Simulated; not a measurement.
A set of 12 reactions (redistribution), with CCSD(T)/CBS values in kJ/mol:

```json
{"reaction": "`[SiH3][O][In]([Cl])[Cl]` + `[SiH3]C1BO1` → `[Cl][In]([Cl])[CH]1BO1` + `[SiH3]O[SiH3]`", "ΔE": "-59.2"}
{"reaction": "`B[SiH](F)S` + `O[SiH](O)O` → `B[SiH2]F` + `O[Si](O)(O)S`", "ΔE": "9.2"}
{"reaction": "`CN([SiH3])B[SiH3]` + `[SiH3]CO[SiH2]Cl` → `[SiH3]BOC[SiH3]` + `CN([SiH3])[SiH2]Cl`", "ΔE": "34.7"}
{"reaction": "`[SH][Al]([SH])[Cl]` + `FC[SiH2]F` → `[F][Al]([SH])[Cl]` + `F[SiH2]CS`", "ΔE": "-132.1"}
{"reaction": "`[NH2][SnH2][SiH2]O` + `BO[SiH2]S` → `O[SiH2]O[SiH2]S` + `[BH2][SnH2][NH2]`", "ΔE": "42.7"}
{"reaction": "`[Cl][GeH]1[CH2][O]1` + `[CH3][In]([NH2])[CH2]F` → `F[CH2][GeH]1[CH2][O]1` + `[CH3][In]([NH2])[Cl]`", "ΔE": "-76.3"}
{"reaction": "`B[SiH2]CS[SiH3]` + `COBF` → `B[SiH2]OBF` + `CCS[SiH3]`", "ΔE": "-150.5"}
{"reaction": "`B[SiH](F)S` + `FB(F)Cl` → `B[SiH](F)Cl` + `FB(F)S`", "ΔE": "-18.9"}
{"reaction": "`[F][Ti]([Cl])([Cl])[Cl]` + `C[Se][Ga]([F])[F]` → `C[Se][Ti]([Cl])([Cl])[Cl]` + `[F][Ga]([F])[F]`", "ΔE": "84.0"}
{"reaction": "`[SiH3]C[AsH2]` + `[SiH3][GaH2]` → `[SiH3][AsH2]` + `[SiH3][CH2][GaH2]`", "ΔE": "-46.5"}
{"reaction": "`CCB1CC1` + `FB(S)O[SiH3]` → `FB1CC1` + `CCB(S)O[SiH3]`", "ΔE": "14.8"}
{"reaction": "`C=CO[Si](F)(F)F` + `[SiH3][SiH2]BCl` → `F[Si](F)(F)BCl` + `C=CO[SiH2][SiH3]`", "ΔE": "45.8"}
```

Calculated with an electronic-structure code (gas phase, PBE0-D4/def2-TZVP geometries, no zero-point term in ΔE). CCSD(T)/CBS is the MP2 limit (def2-TZVPP, def2-QZVPP) plus CCSD(T) − MP2 in def2-TZVPP, frozen cores. This one scheme is used for every species. Functionals use def2-TZVPP. B3LYP here is the variant with VWN-RPA as its local correlation; programs differ in this. def2 core potentials past Kr. For As, Ga, Ge, In, Se, Sn, Ti outer-core shells are correlated without core-valence functions, which leaves a few kJ/mol of doubt a bond. Scalar relativity is left out up to krypton. Each species was taken in one conformer, which may not be the lowest. Close contacts that the SMILES don't draw, and that count in the energies: S···B 2.08 Å in `B[SiH](F)S`.

**Question.** Give the mean, mean absolute and largest difference (level minus CCSD(T)/CBS, kJ/mol) for: B3LYP-D4, ωB97X-V, PBE, PBE0, HF/def2-TZVPP, MP2/def2-TZVPP, SCS-MP2/def2-TZVPP, CCSD/def2-TZVPP, CCSD(T)/def2-TZVPP, MP2/def2-QZVPP, SCS-MP2/def2-QZVPP, HF/CBS(def2), MP2/CBS(def2), CCSD/CBS(def2). (Best estimate.)

**Answer.** The calculation gave: 
| level | mean | mean absolute | largest |
| --- | --- | --- | --- |
| B3LYP-D4 | 2.7 | 5.6 | 15.8 |
| ωB97X-V | 3.2 | 5.3 | 24.3 |
| PBE | 12.0 | 14.1 | 29.6 |
| PBE0 | 8.0 | 9.4 | 22.1 |
| HF/def2-TZVPP | -9.9 | 19.4 | -58.2 |
| MP2/def2-TZVPP | -1.9 | 6.0 | -27.3 |
| SCS-MP2/def2-TZVPP | -3.3 | 4.6 | -17.7 |
| CCSD/def2-TZVPP | -0.8 | 4.5 | -9.5 |
| CCSD(T)/def2-TZVPP | 0.8 | 2.1 | 4.4 |
| MP2/def2-QZVPP | -2.6 | 6.0 | -26.5 |
| SCS-MP2/def2-QZVPP | -4.0 | 4.8 | -17.2 |
| HF/CBS(def2) | -10.8 | 19.2 | -59.0 |
| MP2/CBS(def2) | -2.7 | 6.0 | -24.6 |
| CCSD/CBS(def2) | -1.5 | 3.9 | 11.7 |

The largest T1 diagnostic in the set is 0.025, for `C[Se][Ti]([Cl])([Cl])[Cl]` (customary mark 0.02).

CCSD(T)/CBS is a level of theory with its own doubt, and the functionals carry their triple-zeta basis error, so these figures describe this set and don't rank the functionals.

Wall-clock times of runs on species here (4 to 15 atoms): PBE0-D4/def2-TZVPP single point (47 runs), 0.7 to 12 s each on 2 to 4 threads, plus one NVIDIA H100 GPU for 2 of the runs; B3LYP-D4/def2-TZVPP single point (47 runs), 1 to 17 s each on 2 to 4 threads, plus one NVIDIA H100 GPU for 2 of the runs; CCSD(T)/def2-QZVPP single point (2 runs), 3.7 to 26 s each on one NVIDIA H100 GPU, with 2 threads; MP2/def2-QZVPP single point (45 runs), 3.3 to 84 s each on 2 to 4 threads, plus one NVIDIA H100 GPU for 3 of the runs; CCSD(T)/def2-TZVPP single point (47 runs), 2.9 s to 18 min each on 2 to 4 threads, plus one NVIDIA H100 GPU for 5 of the runs; PBE0-D4/def2-TZVP vibrational analysis (39 runs), 17 s to 6.6 min each on 2 to 4 threads, plus one NVIDIA H100 GPU for one of the runs. They ran on various AMD EPYC, Arm Neoverse and Intel Xeon processors (where recorded). Some hosts and some GPUs were shared, and the program was a development build.
